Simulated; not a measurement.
Relaxation path of SbF4 (intended: SMILES [F][Sb]([F])([F])[F]) (positions of Sb1 and F3 exchanged). Level of theory: PBE0/def2-TZVP with def2 ECPs, unrestricted as run.

SMILES: [F][Sb]([F])([F])[F]
```xyz
5

Sb     0.1567     1.2946     1.5256
F      1.8824     0.1035    -0.5998
F      0.1325    -0.3556     0.3212
F     -0.7143     0.7352    -0.9745
F     -1.4573    -1.7777    -0.2724
```
Charge 0, spin multiplicity 2.

Energy above the end point at the optimiser's evaluations (trial steps that it rejected included):

```
evaluation | kcal/mol
        1 | ############################## 216.56
        4 | ################## 128.39
        7 | ########### 82.42
       10 | # 4.69
       13 |  1.54
       16 |  1.52
       18 |  1.51
       21 |  1.37
       24 |  0.53
       27 |  0.04
       30 |  0.00
       33 |  0.00
```

Distances along the way (Å):

| evaluation | F3–F5 | Sb1–F5 |
|---|---|---|
| 1 | 2.21 | 3.91 |
| 7 | 2.27 | 3.61 |
| 13 | 2.42 | 3.82 |
| 20 | 2.38 | 3.69 |
| 26 | 2.02 | 2.75 |
| 33 | 2.11 | 2.71 |

Outcome: it ends as a complex of F3Sb + F (closest contact F3···F5 2.1 Å), SMILES [F].[F][Sb]([F])[F]; minimum of the loosely bound pieces (C1). Spin–orbit coupling is left out, which matters for heavy atoms. Which piece holds the spin is not read from the run. Distances between the pieces and their soft modes are only loosely converged. Another start of this set ends 36.5 kcal/mol lower at this level (the intended structure, SMILES [F][Sb]([F])([F])[F]; C2v). <S²> = 0.75.
